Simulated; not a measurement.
Level of theory: PBE-D3(BJ)/def2-SVP. No frequencies were computed at this level.

Input:
```yaml
crystal:
  periodic: [false, false, false]
  atoms:
    - { symbol: C, position_ang: [0.702211, -0.771285, -0.002772] }
    - { symbol: C, position_ang: [-0.701498, -0.771929, 0.001065] }
    - { symbol: C, position_ang: [1.282756, 0.492504, -0.002949] }
    - { symbol: C, position_ang: [-1.283202, 0.491321, 0.004069] }
    - { symbol: Si, position_ang: [-0.000852, 1.867011, 0.002119] }
    - { symbol: H, position_ang: [1.271734, -1.705525, -0.005376] }
    - { symbol: H, position_ang: [-1.270171, -1.706697, 0.001577] }
    - { symbol: H, position_ang: [2.367605, 0.599999, -0.005815] }
    - { symbol: H, position_ang: [-2.368149, 0.597812, 0.007126] }
    - { symbol: Li, position_ang: [0.005247, 0.451088, 2.003583] }
    - { symbol: Li, position_ang: [-0.00568, 0.455601, -2.002527] }
basis:
  gaussian: { orbitals: def2-svp }
hamiltonian:
  xc: pbe
  dispersion: d3bj
relax:
  max_steps: 150
  f_tol: 0.02
scf:
  lower_state_search: light
```

Output:

```
Functional definition: PBE
1332 factors; their error is unknown
mean field evaluation 1: about -12460.5205 eV, gradient 8.9e1 eV
mean field evaluation 2: about -12249.4021 eV, gradient 2.3e2 eV
mean field evaluation 4: about -12479.8401 eV, gradient 3.8e1 eV
mean field evaluation 8: about -12483.8704 eV, gradient 1.3e-1 eV
mean field evaluation 16: about -12483.7667 eV, gradient 2.0e-4 eV
mean field -12483.76668379 eV, -458.7699638283 hartree, gradient 5.9e-5 eV, S^2 0.000000; 0 other end points of the search recorded, 0 dependent functions left out
reference -12483.76677697 eV, -458.7699672525 hartree; 24, 24 occupied and 88, 88 virtual orbitals, 1332 factors
relax step   1: F+E_penalty+E_count = -12484.10547217 eV  Δ(F+E_penalty+E_count) = +0.000e0 eV  max|allowed force component| = 1.422e0 eV/Å  Δτ_max = 0.0000 Å  (30 SCF iters, accepted)
these checks for a lower state are left out or cut short: starts, cluster_reference, orbital_swaps, neighbouring_geometries, increment
1332 factors; their error is unknown
mean field -12484.25818722 eV, -458.7880262463 hartree, gradient 8.4e-6 eV, S^2 0.000000; 0 other end points of the search recorded, 0 dependent functions left out
reference -12484.25827524 eV, -458.7880294810 hartree; 24, 24 occupied and 88, 88 virtual orbitals, 1332 factors
relax step   2: F+E_penalty+E_count = -12484.60084433 eV  Δ(F+E_penalty+E_count) = -4.954e-1 eV  max|allowed force component| = 6.205e-1 eV/Å  Δτ_max = 0.1996 Å  (31 SCF iters, accepted)
these checks for a lower state are left out or cut short: starts, cluster_reference, orbital_swaps, neighbouring_geometries, increment
1332 factors; their error is unknown
mean field evaluation 32: about -12484.4111 eV, gradient 8.4e-6 eV
mean field -12484.41111916 eV, -458.7936463912 hartree, gradient 8.5e-6 eV, S^2 0.000000; 0 other end points of the search recorded, 0 dependent functions left out
reference -12484.41119908 eV, -458.7936493284 hartree; 24, 24 occupied and 88, 88 virtual orbitals, 1332 factors
relax step   3: F+E_penalty+E_count = -12484.75688779 eV  Δ(F+E_penalty+E_count) = -1.560e-1 eV  max|allowed force component| = 1.612e-1 eV/Å  Δτ_max = 0.1948 Å  (31 SCF iters, accepted)
these checks for a lower state are left out or cut short: starts, cluster_reference, orbital_swaps, neighbouring_geometries, increment
1332 factors; their error is unknown
mean field -12484.41499689 eV, -458.7937888952 hartree, gradient 2.1e-5 eV, S^2 0.000000; 0 other end points of the search recorded, 0 dependent functions left out
reference -12484.41507823 eV, -458.7937918845 hartree; 24, 24 occupied and 88, 88 virtual orbitals, 1332 factors
relax step   4: F+E_penalty+E_count = -12484.76019128 eV  Δ(F+E_penalty+E_count) = -3.303e-3 eV  max|allowed force component| = 1.578e-2 eV/Å  Δτ_max = 0.0193 Å  (34 SCF iters, accepted)
1332 factors; their error is unknown
mean field -12484.41499689 eV, -458.7937888952 hartree, gradient 2.2e-5 eV, S^2 0.000000; 1 other end points of the search recorded, 0 dependent functions left out
reference -12484.41507823 eV, -458.7937918845 hartree; 24, 24 occupied and 88, 88 virtual orbitals, 1332 factors
Total energy: -12484.76027263 eV, -458.8064775446 hartree
Atom 0 at     0.721828    -0.766493    -0.002833 Å, force    -0.015781     0.001451     0.000148 eV/Å
Atom 1 at    -0.721125    -0.767159     0.001115 Å, force     0.015779     0.001466    -0.000036 eV/Å
Atom 2 at     1.276422     0.562325    -0.002846 Å, force    -0.015326     0.007439    -0.000003 eV/Å
Atom 3 at    -1.276937     0.561147     0.004126 Å, force     0.015324     0.007454    -0.000041 eV/Å
Atom 4 at    -0.000912     1.992082     0.002235 Å, force    -0.000002    -0.001289     0.000053 eV/Å
Atom 5 at     1.308889    -1.701908    -0.005480 Å, force     0.002524     0.009358    -0.000004 eV/Å
Atom 6 at    -1.307329    -1.703114     0.001675 Å, force    -0.002534     0.009354     0.000001 eV/Å
Atom 7 at     2.373865     0.682098    -0.005691 Å, force    -0.001286    -0.005125    -0.000052 eV/Å
Atom 8 at    -2.374489     0.679908     0.007276 Å, force     0.001291    -0.005123    -0.000051 eV/Å
Atom 9 at     0.004538     0.228603     1.699776 Å, force     0.000004    -0.012500    -0.001079 eV/Å
Atom 10 at    -0.004749     0.232411    -1.699254 Å, force     0.000007    -0.012486     0.001064 eV/Å
Dipole moment:     0.000427    -0.931877    -0.001043 e Å
```

Cost: around 12 core-seconds (rough).
